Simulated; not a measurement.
Input (PBE/def2-TZVP):

Input:
```yaml
crystal:
  periodic: [false, false, false]
  atoms:
    - {symbol: Mo, position_ang: [-0.00000000, -0.00000000, -0.03962015]}
    - {symbol: H, position_ang: [0.00000000, 0.00000000, 1.66404644]}
basis:
  gaussian:
    orbitals: def2-TZVP
hamiltonian:
  xc: {name: PBE}
magnetization: {spin_polarized: true, initial_magnetization: 3}
relax: {f_tol: 0.003, max_steps: 100}
```

End of the output:

```
mean field evaluation 256: about -1868.6999 eV, gradient 2.9e-6 eV
mean field -1868.69988319 eV, -68.6734540569 hartree, gradient 2.9e-6 eV, S^2 4.731674; 0 other end points of the search recorded, 0 dependent functions left out
the calculation of the forces begins
reference -1868.69991877 eV, -68.6734553645 hartree; 9, 6 occupied and 37, 40 virtual orbitals, 352 factors
relax step   2: F+E_penalty+E_count = -1868.69988319 eV  Δ(F+E_penalty+E_count) = -1.651e-4 eV  max|allowed force component| = 2.161e-2 eV/Å  Δτ_max = 0.0036 Å  (55 SCF iters, accepted)
these checks for a lower state are left out or cut short: starts, cluster_reference, orbital_swaps, neighbouring_geometries, increment
integrals: 0.01 GiB planned
352 factors; their error is unknown
mean field: 0.11 GiB planned
mean field -1868.69990215 eV, -68.6734547538 hartree, gradient 9.6e-8 eV, S^2 4.731827; 0 other end points of the search recorded, 0 dependent functions left out
the calculation of the forces begins
reference -1868.69993774 eV, -68.6734560616 hartree; 9, 6 occupied and 37, 40 virtual orbitals, 352 factors
relax step   3: F+E_penalty+E_count = -1868.69990215 eV  Δ(F+E_penalty+E_count) = -1.896e-5 eV  max|allowed force component| = 1.199e-4 eV/Å  Δτ_max = 0.0009 Å  (89 SCF iters, accepted)
integrals: 0.01 GiB planned
352 factors; their error is unknown
mean field: 0.11 GiB planned
mean field evaluation 288: about -1868.5060 eV, gradient 3.0e-3 eV
mean field evaluation 320: about -1868.6887 eV, gradient 2.4e-6 eV
mean field evaluation 352: about -1867.6369 eV, gradient 5.4e0 eV
mean field evaluation 384: about -1867.6593 eV, gradient 1.0e-1 eV
mean field evaluation 416: about -1868.1642 eV, gradient 1.5e0 eV
mean field evaluation 448: about -1867.5140 eV, gradient 6.3e0 eV
mean field evaluation 480: about -1868.6707 eV, gradient 6.5e-1 eV
mean field -1868.69990215 eV, -68.6734547538 hartree, gradient 9.6e-8 eV, S^2 4.731827; 15 other end points of the search recorded, 0 dependent functions left out
the calculation of the forces begins
reference -1868.69993774 eV, -68.6734560616 hartree; 9, 6 occupied and 37, 40 virtual orbitals, 352 factors
Total energy: -1868.69993774 eV, -68.6734560616 hartree
Atom 0 at     0.000000     0.000000    -0.036864 Å, force    -0.000000    -0.000000    -0.000120 eV/Å
Atom 1 at    -0.000000    -0.000000     1.661291 Å, force     0.000000     0.000000     0.000120 eV/Å
Dipole moment:     0.000000    -0.014945    -0.435093 e Å
```

The spin state, a quartet, was set by rule; other spins were not relaxed. The known ground state of MoH is a sextet, so this is an excited spin state.

The determinant is spin-contaminated: <S^2> is 4.73 against 3.75 for a pure state. It also breaks the molecule's axial symmetry, hence the small dipole component across the bond.
